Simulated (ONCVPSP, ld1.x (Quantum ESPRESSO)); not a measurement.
Pseudopotentials across the periodic table

Generated with ld1.x 7.5 (TM, RRKJ, ultrasoft, PAW), atompaw 4.2 or ONCVPSP 4.0.1. The cutoff is in Ry: for ld1.x and atompaw files where the sum of valence levels is converged to 10 mRy in a Bessel basis, for ONCV files where the hardest occupied wave has 1 mHa per electron of residual kinetic energy. The error is the largest all-electron minus pseudo excitation energy over each file’s own test configurations (ionisations up to +4, promotions, holes and added fractions of an electron), all of which were solved. The labels leave out finer settings (local radius, basis sizes, second energies), which also bear on the numbers. Spin-polarised tests are not counted. The rows are a selection from randomly drawn settings: files with unsolved tests, undetermined cutoffs or missed reference levels are left out.

A true bound ghost makes a file unfit for plane-wave use even where its test errors are small: the radial tests pick states by their node count and pass the ghost by.

```csv
element,potential,cutoff (Ry),largest error (meV),bound ghosts
P,"TM, Wu–Cohen, scalar-relativistic, rc 1.35/1.35/1.10 (spd), local s, core correction yes, reference 3s2 3p1",45,+28,none
Ti,"ONCV, LDA (Perdew-Wang 92), non-relativistic, rc 1.80/1.00/2.05 (spd), local smoothed, core correction no, reference 3s2 3p6 3d2 4s2, qcut 7.7/7.3/7.4, projectors 2/2/2",62,+94,none
Ti,"ONCV, PBE, scalar-relativistic, rc 1.40/1.15/1.95 (spd), local smoothed, core correction yes, reference 3s2 3p6 3d2 4s2, qcut 9.1/7.9/6.7, projectors 2/1/1",56,+91,none
Ga,"ONCV, PBEsol, scalar-relativistic, rc 1.80/2.35 (sp), local smoothed, core correction yes, reference 4s2 4p0.5, qcut 3.5/3.2, projectors 1/2",20,-237,none
Sn,"TM, PBEsol, scalar-relativistic, rc 2.05/2.55/1.45 (spd), local s, core correction no, reference 4d10 5s2 5p1",90,-331,none
Hf,"ONCV, PBE, fully relativistic, rc 2.15/2.10/2.00/0.85 (spdf), local smoothed, core correction yes, reference 4f14 5s2 5p6 5d2 6s1.75 6p0.25, qcut 5.1/6.2/4.3/18.4, projectors 2/2/3/3",317,-26,"s, d3/2"
Ir,"ONCV, BLYP, scalar-relativistic, rc 1.60/1.75/2.45/2.05 (spdf), local smoothed, core correction no, reference 5s2 5p6 5d7 6s2, qcut 7.3/6.3/5.5/6.1, projectors 2/3/2/1",41,+17,none
Po,"TM, LDA (PZ), scalar-relativistic, rc 1.70/2.05/1.80 (spd), local smoothed, core correction yes, reference 6s2 6p4",30,-160,"d, s"
```

Task: Fill in the row for S: TM, PBE, non-relativistic, rc 1.25/1.05/1.10 (spd), local smoothed, core correction yes, reference 3s2 3p3.5.

Result: cutoff 110 Ry, largest error +181 meV, bound ghosts: none.

Task: Fill in the row for W: ONCV, PBE, scalar-relativistic, rc 2.05/1.70/1.95/1.10 (spdf), local smoothed, core correction yes, reference 4f14 5s2 5p6 5d4 6s2, qcut 7/6.8/4.9/15.5, projectors 2/2/2/2.

Result: cutoff 208 Ry, largest error -16 meV, bound ghosts: s.

Time and hardware: 10 timed runs behind this took 1.2 to 26 s of wall time each (median 4.6 s), on one thread (processor not recorded).
